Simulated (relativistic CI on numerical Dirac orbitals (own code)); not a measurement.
**Line list: Electric-dipole lines, At2+**

Method of calculation: Dirac-Coulomb-Breit CI, KLI orbitals optimised for each configuration, model QED (radiative potential, 1s self-energy scaled to tabulated hydrogen-like ionisation energies), valence Slater integrals scaled by 0.85, P86 correlation energy added to each configuration (own radial code, finite nucleus).

Configurations in the expansion (outside the closed core [Xe] 4f14 5d10): 6s²6p³, 6s²6p²6d, 6s6p⁴, 6s²6p²7s, 6s²6p²6f, 6p⁵, 6s²6p²7p, 6s6p³6d, 6s²6p²8s, 6s²6p²5f, 6s²6p²7d, 6s²6p²8p, 6s²6p²9s, 6s²6p²5g, 6s6p³6f, 6s²6p²8d, 6s²6p²9p, 6s²6p²7f, 6s²6p5f6d, 6s6p³7s, 6s²6p6d6f, 6p⁴7s, 6s6p²6d², 6p⁴6d, 6s6p³5f, 6s²6p6d², 6s²6d³, 6s²6d²7s, 6s²6d²6f, 6s²6d²7p, 6s6p6d³, 6s²6p5f², 6s²5f²6d, 6s²5f²7s, 6s²5f²6f, 6s²5f²7p, 6s6p5f²6d, 6s²6p6f², 6s²6d6f², 6s²6f²7s, 6s²6f³, 6s²6f²7p, 6s6p6d6f², 6p³6d², 6p²6d³, 6p²6d²7s, 6p²6d²6f, 6p²6d²7p, 6s²6p7s², 6s²6d7s², 6s²6f7s², 6s²7s²7p, 6s6p6d7s², 6s²6p6d7s, 6s²6d6f7s, 6s²6d7s7p, 6s6p6d²7s. Double excitations out of closed p, d and f shells are left out; levels of such configurations are missing from the list, as are those of other unlisted configurations, and high levels can miss mixing partners. These lack a partner that the ground configuration has and come out too high: 6s²6p²8s, 6s²6p²5f, 6s²6p²7d, 6s²6p²8p, 6s²6p²9s.

```
λ vac (nm)               Lower                 Upper   A (s⁻¹)        gf  Branching (%)
    61.105   6s²6p³ ²D°5/2 [3]  6s²6p²7d ²F7/2 [121]  5.15e+09  2.31e+00           91.0
    62.444   6s²6p³ ⁴S°3/2 [1]   6s²6p²7d ⁴D5/2 [54]  3.61e+09  1.27e+00           81.2
    65.807   6s²6p³ ²D°3/2 [2]      6s6p⁴ ²P1/2 [75]  1.04e+10  1.34e+00           73.8
    67.627   6s²6p³ ⁴S°3/2 [1]      6s6p⁴ ²D3/2 [37]  5.30e+09  1.45e+00           72.1
    69.164   6s²6p³ ⁴S°3/2 [1]      6s6p⁴ ⁴P1/2 [32]  1.15e+10  1.65e+00           86.7
    70.203   6s²6p³ ²P°3/2 [5]     6s6p⁴ ²P1/2 [151]  1.47e+10  2.17e+00           89.6
    70.366   6s²6p³ ⁴S°3/2 [1]      6s6p⁴ ⁴P3/2 [31]  1.16e+10  3.45e+00           92.9
    70.971   6s²6p³ ²D°5/2 [3]   6s²6p²6d ²P3/2 [66]  5.27e+09  1.59e+00           45.1
    71.173   6s²6p³ ²D°3/2 [2]      6s6p⁴ ²P3/2 [57]  1.11e+10  3.38e+00           67.3
    71.885   6s²6p³ ²P°1/2 [4]   6s²6p²6d ²D3/2 [78]  6.02e+09  1.86e+00           73.0
    72.230   6s²6p³ ²D°5/2 [3]   6s²6p²6d ²D5/2 [61]  1.08e+10  5.06e+00           81.8
    73.750   6s²6p³ ⁴S°3/2 [1]   6s²6p²6d ²D5/2 [26]  1.15e+10  5.64e+00           96.5
    73.797   6s²6p³ ²D°5/2 [3]   6s²6p²6d ²F7/2 [59]  8.36e+09  5.46e+00          100.0
    78.264   6s²6p³ ²D°3/2 [2]      6s6p⁴ ²D5/2 [38]  3.16e+09  1.74e+00           56.9
    84.173   6s²6p³ ²P°3/2 [5]   6s²6p²7d ²P3/2 [88]  5.19e+09  2.21e+00           55.5
    84.352   6s²6p³ ²P°3/2 [5]   6s²6p²6d ²D5/2 [87]  1.18e+10  7.57e+00           91.8
    85.680   6s²6p³ ²D°3/2 [2]   6s²6p²6d ²D5/2 [29]  7.54e+09  4.98e+00           92.3
    91.198   6s²6p³ ²D°5/2 [3]   6s²6p²6d ²G7/2 [27]  4.86e+09  4.85e+00          100.0
    97.790   6s²6p³ ²P°1/2 [4]   6s²6p²6d ²D3/2 [30]  2.87e+09  1.65e+00           44.7
    326.76  6s²6p²7s ⁴P1/2 [6]  6s²6p²7p ⁴D°3/2 [22]  3.36e+08  2.15e+00           61.1
```

Terms are leading LS components. Brackets give the number of a level in order of energy, since labels repeat. The list gives strong lines, with weight on those to low levels, without lines whose two gauges differ by over a factor of 2.5, among the lowest 213 of 7267 levels, so that lines to higher ones, which can be the strongest, are missing, and without lines across small gaps between configurations, and without 26 lines that miss the measured interval by over 3.5 %, start from a term whose rates miss tabulated ones by over 60 %, have gauges far apart or, lacking measured levels, span too small a gap for the errors found; lines with a level outside our table were not tested and can miss by more. Levels whose partners in the same complex of configurations lie outside the list can be far off, and so can their lines. Rates are taken at the computed energies, electric ones in the length gauge.

Correlation outside the listed configurations is missing or only estimated: errors of thousands of cm⁻¹ between configurations and terms are usual at this charge. Rates and lifetimes follow the computed energies and can be off by large factors. The fine structure of a lone outer electron comes out too small, for d and f at times inverted, and misplaced configurations move strength between like terms.

LS names give the leading component of a level, which can be under half, so a name can repeat, a term be missing and a line seem to break the LS rules.

Cost: the run behind this needed 12 s (wall time) on one thread of Intel Xeon 6975P-C (Granite Rapids). The host was shared, so the time is rough.
